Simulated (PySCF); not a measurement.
## Radial density of Po⁵¹⁺ (polonium, charge +51)

UHF, [Ar] 3d10 4s2 4p3, high-spin 4S determinant. Calculation: PySCF 2.14, in an even-tempered Gaussian basis (18 s from 6.9 bohr⁻², ratio 2.5; 14 p from 9 bohr⁻², ratio 2.5; 8 d from 16 bohr⁻², ratio 2.5; 4 f from 43 bohr⁻², ratio 2.7; 4 g from 65 bohr⁻², ratio 2.7); scalar relativity by spin-free X2C-1e.

| r (bohr) | 4πr²ρ (e/bohr) | 4πr²(ρα − ρβ) |
| --- | --- | --- |
| 0.0130 | 115.5 | 0.7227 |
| 0.0218 | 104.1 | 1.9517 |
| 0.0367 | 145.3 | 2.5409 |
| 0.0617 | 141.0 | 0.1165 |
| 0.104 | 122.6 | 3.7717 |
| 0.174 | 109.4 | 0.8241 |
| 0.293 | 30.88 | 10.1728 |
| 0.493 | 6.832 | 4.4487 |
| 0.830 | 0.02316 | 0.0111 |

Densities and radii are taken from the X2C orbitals without a picture-change correction, which distorts them close to the nucleus.

Spin-orbit coupling, which splits the p, d and f shells strongly at this Z, is absent. Spin-orbit coupling is strong in this species (close to jj coupling), so the high-spin LS determinant is a model state, not a physical level.

The PySCF run behind this took 16 s (wall time) on 2 threads of Arm Neoverse N1. The host was shared, so the time is rough. Work shared with other runs, such as the integrals, isn't counted.
